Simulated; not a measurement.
Input for the program:
Input:
```yaml
crystal:
  periodic: [false, false, false]
  atoms:
    - {symbol: C, position_ang: [1.68678221, 0.21314574, 0.65916196]}
    - {symbol: N, position_ang: [0.86604751, 0.17831279, -0.50906483]}
    - {symbol: C, position_ang: [-0.41382193, -0.03249185, -0.40533922]}
    - {symbol: C, position_ang: [-1.05535218, -0.24901180, 1.01067018]}
    - {symbol: O, position_ang: [-1.19631131, -0.07727403, -1.37673486]}
    - {symbol: H, position_ang: [2.71967442, 0.40255005, 0.33823594]}
    - {symbol: H, position_ang: [1.41786124, 1.01337408, 1.37726262]}
    - {symbol: H, position_ang: [1.69410002, -0.73363008, 1.23528212]}
    - {symbol: H, position_ang: [-2.12635481, -0.40896430, 0.89505727]}
    - {symbol: H, position_ang: [-0.88923513, 0.62520468, 1.64312005]}
    - {symbol: H, position_ang: [-0.61353639, -1.11838423, 1.50141710]}
basis:
  gaussian:
    orbitals: 6-311G__.json
total_charge: -1
magnetization: {spin_polarized: false}
correlation: {method: ccsd, diis_vectors: 4}
```
The basis file holds 6-311G** in the JSON format of the Basis Set Exchange.

Problem. Give the MP2 correlation energy at the level CCSD/6-311G**.

Solution. -0.8211 Eh

Problem. Estimate the number of basis functions that CCSD/6-311G** returns for this input.

Solution. 126

Problem. Estimate the total energy that CCSD/6-311G** returns for this input.

Solution. -247.2967 Eh

Problem. Give the coupled-cluster correlation energy (without the perturbative part) at the level CCSD/6-311G**.

Solution. -0.8549 Eh

A gas-phase anion may not be bound at this level; its values then depend on the basis.

Problem. Roughly what does it cost on one core?

Solution. very roughly 10 core-seconds.
